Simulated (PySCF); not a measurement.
Molecule: SMILES [SH][GeH3], GeH₄S.

Molfile (atoms numbered from 1):
```
GeH4S
     RDKit          3D

  6  5  0  0  0  0  0  0  0  0999 V2000
    1.4406   -1.0296   -0.3583 S   0  0  0  0  0  0  0  0  0  0  0  0
   -0.5787   -0.1195   -0.0937 Ge  0  0  0  0  0  4  0  0  0  0  0  0
    2.1039    0.0421    0.1282 H   0  0  0  0  0  0  0  0  0  0  0  0
   -0.8401    0.1993    1.3893 H   0  0  0  0  0  0  0  0  0  0  0  0
   -1.5595   -1.1895   -0.5926 H   0  0  0  0  0  0  0  0  0  0  0  0
   -0.7133    1.1644   -0.9318 H   0  0  0  0  0  0  0  0  0  0  0  0
  1  2  1  0
  1  3  1  0
  2  4  1  0
  2  5  1  0
  2  6  1  0
M  END
```

Geometry PBE0-D3(BJ)/def2-SVP throughout; GIAO in PySCF 2.14, gas phase, one conformer, non-relativistic; equivalent atoms averaged; basis pcSseg-2.

Q: How do the absolute shieldings σ depend on the functional? (ppm; last column core-seconds on 1 thread of an Arm Neoverse V1, shared host; the GGAs took longer than the global hybrids here, which isn't the general rule, and the cause wasn't traced)

A: 
```csv
functional,kind,S1,Ge2,H4/H5/H6,H3,core-s
HF,Hartree–Fock,795.8,1646.5,27.35,31.64,4.4
LDA,LDA,743.0,1413.2,25.64,30.62,9.5
PBE,GGA,740.5,1446.9,26.30,31.24,11
BLYP,GGA,710.2,1416.5,26.51,31.54,11
BP86,GGA,733.9,1434.0,26.32,31.31,11
OPBE,GGA,765.6,1481.6,26.43,31.21,11
KT2,GGA,760.0,1505.7,26.36,31.27,11
KT3,GGA,751.9,1503.7,26.72,31.51,11
B97-D,GGA,725.7,1436.9,26.53,31.46,11
B3LYP,global hybrid,733.2,1464.6,26.66,31.50,7
PBE0,global hybrid,765.1,1504.7,26.53,31.26,6.8
mPW1PW91,global hybrid,759.5,1496.8,26.58,31.32,6.8
WP04,global hybrid,689.2,1429.7,27.37,31.95,7
B97-2,global hybrid,756.2,1493.8,26.67,31.39,6.9
BHandHLYP,global hybrid,759.8,1534.9,26.90,31.50,7.3
CAM-B3LYP,range-separated hybrid,750.0,1486.1,26.66,31.40,11
wB97X-D,range-separated hybrid,762.1,1497.4,26.72,31.41,10
LC-wPBE,range-separated hybrid,781.9,1515.0,26.76,31.32,15
```

Q: Which nucleus moves most, in ppm?

A: Ge2 (germanium bonded to S, 3 H): from 1413.2 ppm with LDA to 1646.5 ppm with HF. The smallest spread is 1.33 ppm, at H3.

Relativistic effects, spin–orbit coupling among them, are left out; they matter for Ge and for the light atoms bonded to it.
